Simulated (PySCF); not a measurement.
Geometry:
```csv
atom,x (Å),y (Å),z (Å)
In1,0.343,0.314,-2.421
O2,0.525,0.750,-0.230
C3,1.215,-0.214,0.582
C4,0.113,-1.104,1.154
C5,-1.162,-0.237,1.063
C6,-0.675,1.087,0.485
H7,1.757,0.341,1.364
H8,1.949,-0.721,-0.059
H9,-0.001,-2.008,0.542
H10,0.349,-1.413,2.181
H11,-1.886,-0.705,0.381
H12,-1.653,-0.091,2.035
H13,-1.355,1.576,-0.226
H14,-0.401,1.813,1.267
Cl15,2.621,0.049,-2.885
Cl16,-0.876,2.244,-2.942
Cl17,-0.892,-1.683,-2.229
```

Geometry: PBE0-D3(BJ)/def2-SVP; GIAO absolute shieldings from PySCF, gas phase, scalar relativity only through the core potential, averaged over equivalent atoms.

At PBE0/pcSseg-1 (def2-TZVP on In) (247 basis functions, 72 s wall time on 1 thread of an Arm Neoverse V2, shared host):
```json
{"atoms": "O2", "σ (ppm)": "247.0"}
{"atoms": "C3/C6", "σ (ppm)": "112.2"}
{"atoms": "C4/C5", "σ (ppm)": "158.9"}
{"atoms": "H7/H8/H13/H14", "σ (ppm)": "27.20"}
{"atoms": "H9/H10/H11/H12", "σ (ppm)": "29.18"}
{"atoms": "Cl15/Cl16/Cl17", "σ (ppm)": "959.2"}
```

What do these become at wB97X-D/pcSseg-1 (def2-TZVP on In)?

Results:


```
         atoms  σ at wB97X-D/pcSseg-1 (def2-TZVP on In)  change
            O2                                    254.2    +7.2
         C3/C6                                    112.4    +0.2
         C4/C5                                    159.1    +0.2
 H7/H8/H13/H14                                    27.34   +0.14
H9/H10/H11/H12                                    29.30   +0.12
Cl15/Cl16/Cl17                                    976.5   +17.3
```

The largest change is at Cl15/Cl16/Cl17 (chlorine bonded to In). Cost: 247 basis functions, 85 s wall time on 1 thread of an Arm Neoverse V2, shared host.

In is described by an effective core potential, so it has no shielding of its own here; spin–orbit effects on the atoms bonded to it, which can be large, are absent, and the values of these neighbours are rough. The averaged H atoms aren't alike in the static structure (σ from 26 to 28 ppm); the average presumes fast exchange among these sites.
